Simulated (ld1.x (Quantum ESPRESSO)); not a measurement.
**Building the PAW potential for iridium (Ir) (PBE, scalar-relativistic).**

```
Element                 : Ir
Generator               : ld1.x (Quantum ESPRESSO) 7.5
Type                    : PAW
Functional              : PBE
Relativity              : scalar-relativistic
Frozen core             : [Kr] 4d10 4f14
Valence charge          : 17
Reference configuration : 5s2 5p6 5d7 6s1.75 6p0.25
Partial waves           : 5s (bound): rcut 1.70, rcutus 1.82 bohr; 6s (bound): rcut 1.70, rcutus 1.82 bohr; 5p (bound): rcut 2.06, rcutus 2.20 bohr; 6p (bound): rcut 2.06, rcutus 2.20 bohr; 5d (bound): rcut 1.62, rcutus 2.12 bohr; 5d channel at 0.05 Ry: rcut 1.62, rcutus 2.12 bohr
Local potential         : all-electron potential smoothed inside 1.38 bohr (lloc = -1)
Core correction         : Bessel-smoothed model core inside 0.70 bohr
Augmentation charge     : PSQ, inside the norm-conserving radii
```

All-electron outer shells of the reference configuration (PBE, scalar-relativistic, ld1.x):

```tsv
shell	level (eV)	outermost node (bohr)	outermost maximum (bohr)
4d	-291.50	0.21	0.42
5s	-98.50	0.50	0.89
4f	-62.70	–	0.39
5p	-55.22	0.54	1.01
5d	-7.63	0.59	1.29
6s	-6.69	1.17	2.38
6p	-1.48	1.39	3.43
```

Problem. Does the generator finish with these settings?

Solution. Yes, a potential is produced.

Problem. Is the overlap operator S = 1 + Σ q|β⟩⟨β| positive definite (Bessel basis up to 400 Ry)?

Solution. No: its lowest eigenvalue is -0.370, in the p channel, so the generalised eigenproblem breaks down once the basis is large enough.

Test run stopped at test 1 of 7 (negative rho).

The ghost test of this file was not conclusive. Its overlap operator is not positive definite in a basis up to 400 Ry (lowest eigenvalue p -0.37), so the file is unfit for use: the generalised eigenproblem breaks down once the basis is large enough, and its test numbers describe a broken file.

The run behind this took 1.4 s of wall time on one thread (processor not recorded).
